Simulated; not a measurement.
Ce2+, 56 electrons, occupied as [Kr] 4d10 4f3 5s2 5p5 (not the ground configuration).

Method: scalar-relativistic Kohn-Sham, LDA (Slater exchange, Perdew-Wang correlation), spin-unpolarised, spherical densities, finite nucleus; Fermi nuclear charge, rms radius 4.8771 fm; computed with a radial shooting solver on a logarithmic mesh with Libxc functionals.

Energy parts (hartree):
total: -8852.1147
kinetic: 9379.0424
electron-nucleus: -21440.1804
Hartree: 3411.7832
exchange-correlation: -202.7599

Orbitals (lengths in bohr, moments of r in powers of bohr; r(max) is where P^2 peaks; r(90%) holds 90 % of the orbital's charge):
| orbital | occ. | eigenvalue (hartree) | r(90%) | <1/r> | r(max) | <r> |
|---|---|---|---|---|---|---|
| 1s | 2 | -1478.425 | 0.0443 | 63.28 | 0.01576 | 0.02459 |
| 2s | 2 | -236.8639 | 0.163 | 14.59 | 0.08915 | 0.1053 |
| 2p | 6 | -212.2820 | 0.150 | 13.82 | 0.07169 | 0.09239 |
| 3s | 2 | -51.01599 | 0.409 | 5.294 | 0.2549 | 0.2790 |
| 3p | 6 | -43.19420 | 0.415 | 5.016 | 0.2494 | 0.2769 |
| 3d | 10 | -32.05188 | 0.397 | 4.761 | 0.2050 | 0.2536 |
| 4s | 2 | -10.38433 | 0.920 | 2.205 | 0.5938 | 0.6399 |
| 4p | 6 | -7.83965 | 0.989 | 2.030 | 0.6203 | 0.6787 |
| 4d | 10 | -4.18043 | 1.14 | 1.760 | 0.6552 | 0.7536 |
| 5s | 2 | -1.82116 | 2.24 | 0.8506 | 1.394 | 1.553 |
| 5p | 5 | -1.21174 | 2.65 | 0.7198 | 1.584 | 1.810 |
| 4f | 3 | -0.42357 | 2.43 | 1.070 | 0.7441 | 1.326 |

The highest occupied level is 4f at -11.526 eV. Summed over all electrons, <r^2> = 43.57 bohr^2, which gives a Langevin (diamagnetic) susceptibility term of -34.5 x 10^-6 cm^3/mol. The density falls to 0.001 e/bohr^3 at r = 3.75 bohr. The electron density at the nucleus is 3.96e+05 e/bohr^3 (large components only).

Time and hardware: the run behind this took 0.14 s (wall time) on one thread (processor not recorded).
